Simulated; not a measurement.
Cost and result for the atomization energy of `BNCS` (10 atoms, 9 bonds).

Cartesian coordinates in Å:
```
B 1.385 0.244 0.999
N 0.517 -0.335 0.085
C -0.881 -0.048 -0.055
S -1.348 0.793 -1.601
H 0.951 1.053 1.768
H 2.533 -0.088 0.994
H 0.868 -1.002 -0.587
H -1.173 0.635 0.742
H -1.488 -0.950 0.033
H -1.364 -0.302 -2.378
```

Charge 0, multiplicity 1. All single points use the PBE0-D4/def2-TZVP geometry. It is one conformer, not always the lowest. Program: an electronic-structure code. All runs use 2 threads of an Intel Xeon Platinum 8375C on a shared host. Times are those of one run each, without the atoms' runs, and a repeat can differ threefold. Electronic energies, without spin–orbit coupling; frozen cores. CCSD(T)/CBS adds CCSD(T) − MP2 in def2-TZVPP to the MP2 limit, and its time is that of the two runs behind it. T1 = 0.013. HSE06 is the plane-wave form, built on full-range PBE exchange.

CCSD(T)/CBS is a level of theory with its own doubt, some kJ/mol a heavy atom from the limit and from the frozen cores, so smaller differences don't rank the functionals.

```csv
level,functions,wall time,atomization (kcal/mol),difference from CCSD(T)/CBS,per bond
LDA (SPW92)/def2-TZVPP,219,2.2 s,971.5,125.9,14.0
HSE06-D4/def2-TZVPP,219,4 s,852.9,7.3,0.8
PBE-D4/def2-TZVPP (with forces),219,4 s,866.7,21.1,2.3
PBE0-D4/def2-TZVPP,219,4.1 s,852.2,6.6,0.7
BHLYP-D4/def2-TZVPP,219,4.2 s,829.0,-16.6,-1.8
CCSD(T)/def2-SVP,90,4.5 s,800.2,-45.4,-5.0
r2SCAN-D4/def2-TZVPP (with forces),219,5.5 s,849.6,4.0,0.4
r2SCANh-D4/def2-TZVPP,219,6 s,844.9,-0.7,-0.1
PBE-QIDH/def2-TZVPP,219,8 s,842.4,-3.2,-0.4
B97M-V/def2-TZVPP,219,13 s,851.0,5.4,0.6
MP2/def2-QZVPP,421,27 s,845.9,0.3,0.0
CCSD(T)/def2-TZVPP,219,78 s,823.2,-22.4,-2.5
CCSD(T)/CBS(def2),–,110 s,845.6,0.0,0.0
```

In def2-TZVPP, CCSD(T) changes the Hartree–Fock value by +208.5 kcal/mol (the triples alone add +12.2 kcal/mol) and MP2 changes it by +217.9 kcal/mol; breaking electron pairs costs correlation energy, which Hartree–Fock lacks. The D4 term adds +6.7 kcal/mol with B3LYP and +3.5 kcal/mol with PBE0; it sums over pairs of atoms, weighted by their polarisabilities, and B3LYP, whose exchange is more repulsive, gets the larger term. At CCSD(T), def2-SVP lies −45.4 kcal/mol from the extrapolated value and def2-TZVPP −22.4 kcal/mol: correlation converges slowly with the basis, and small sets miss more of it in the bonded molecule than in its fragments.

B3LYP here is the variant with VWN-RPA as its local correlation; programs differ in this.
